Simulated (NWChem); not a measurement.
Species: C₄H₄N₂; SMILES N#CC=C=CN

```xyz
10

N      0.6813    -2.9038     0.0965
C      0.0182    -1.9594    -0.0541
C     -0.8122    -0.8045    -0.2531
C     -0.4417     0.4067     0.1088
C     -0.1065     1.6216     0.4794
N      0.4843     2.6140    -0.3097
H     -1.7767    -0.9940    -0.7289
H     -0.3636     1.9468     1.4874
H      0.9218     2.2688    -1.1568
H      1.1125     3.2206     0.2049
```
Atoms are numbered in this order, from 1.

Program: NWChem. All runs use the structure optimised with B3LYP/6-31G* (spherical d).

For level B3LYP/def2-SVP:

| Property | Result |
|---|---|
| highest occupied level (eV) | -6.50 |
| orbital gap (eV) | 5.07 |

Q: What are these values for level PBE/def2-SVP?

A: 
| Quantity | Result |
|---|---|
| highest occupied level (eV) | -5.47 |
| orbital gap (eV) | 3.31 |
